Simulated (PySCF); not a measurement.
Ligands exchanged one at a time, In Br-N(CH3)2. Isolated molecules, 0 K electronic values unless said otherwise. One relaxed conformer stands for each flexible species; it need not be the lowest. Strings in code marks are SMILES.

The four lowest singlet excitations (Tamm–Dancoff). Method: B3LYP-D3(BJ)/def2-TZVP // B3LYP-D3(BJ)/def2-SVP (PySCF). B3LYP has the VWN-RPA correlation part, as in Gaussian. Excitations are Tamm–Dancoff values on a coarser integration grid. The basis has no diffuse functions, so Rydberg states are missing or too high.

| state | energy (eV) | wavelength (nm) | oscillator strength |
|---|---|---|---|
| S1 | 3.05 | 407 | 0.020 |
| S2 | 3.62 | 343 | 0.020 |
| S3 | 4.34 | 286 | 0.100 |
| S4 | 4.86 | 255 | 0.022 |

### Question
Identify which member gives these states.
(A) `C[N](C)[In]([Br])[Br]` (C–N–In–Br torsion 180°)
(B) `[Br][In]([Br])[Br]`
(C) `C[N](C)[In]([N](C)C)[N](C)C`
(D) `C[N](C)[In]([Br])[N](C)C` (C–N–In–Br torsion 174°, Br–In–N–C torsion -11°)

### Answer
D, `C[N](C)[In]([Br])[N](C)C` (C–N–In–Br torsion 174°, Br–In–N–C torsion -11°)
